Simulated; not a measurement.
`C=[CH][AlH][OH]` + `CCN` → `[CH3][AlH][OH]` + `C=CCN`  (formal exchange of groups at the Al–C bond)

Gas-phase electronic energies from the program, PBE0-D4/def2-TZVP geometries. CCSD(T)/CBS is the MP2 limit (def2-TZVPP, def2-QZVPP) plus CCSD(T) − MP2 in def2-TZVPP, frozen cores. Functionals use def2-TZVPP. HSE06 is defined as in plane-wave codes. Each species was taken in one conformer, which may not be the lowest.

**Question.** Is it downhill or uphill in electronic energy at CCSD(T)/CBS, and by how much? (Estimate.)

**Answer.** The calculation gave: Nearly level: ΔE = +0.1 kJ/mol.

**Question.** What do these levels give: LDA (SPW92), BLYP-D4, r2SCAN0-D4, HSE06-D4, ωB97M-V, PBE, HSE06, CAM-B3LYP, HF/def2-SVP, CCSD/def2-TZVPP, CCSD(T)/def2-TZVPP, CCSD/CBS(def2)? (An estimate is asked.)

**Answer.** The calculation gave: LDA (SPW92) -7.3, BLYP-D4 0.1, r2SCAN0-D4 -1.1, HSE06-D4 -1.7, ωB97M-V -1.3, PBE -2.9, HSE06 -2.0, CAM-B3LYP -1.3, HF/def2-SVP 8.5, CCSD/def2-TZVPP 1.2, CCSD(T)/def2-TZVPP 1.1, CCSD/CBS(def2) 0.3 kJ/mol.

Largest T1 diagnostic among the species: 0.012.

Leaving LDA and LC-ωPBE aside and taking each functional with its dispersion term where it has one, the values, not all of them listed here, spread over 4.5 kJ/mol, from PBE-D4 to BHLYP-D4. LDA lies −4.4 kJ/mol from PBE without D4. At CCSD(T), def2-SVP lies +4.7 kJ/mol from the extrapolated value and def2-TZVPP +0.9 kJ/mol. In def2-TZVPP, CCSD(T) changes the Hartree–Fock value by −4.7 kJ/mol (the triples alone add −0.2 kJ/mol) and MP2 changes it by −6.1 kJ/mol.

Wall times of runs on species here (8 to 11 atoms): BLYP-D4/def2-TZVPP single point (4 runs), 0.95 to 9.6 s each; PBE0-D4/def2-TZVPP single point (4 runs), 1.2 to 12 s each; wB97M-V/def2-TZVPP single point (4 runs), 4.1 to 38 s each; PBE0-D4/def2-TZVP vibrational analysis (4 runs), 47 s to 6.6 min each. They ran on 2 threads of AMD EPYC (where recorded). Some hosts were shared with other jobs. The program was a development build.
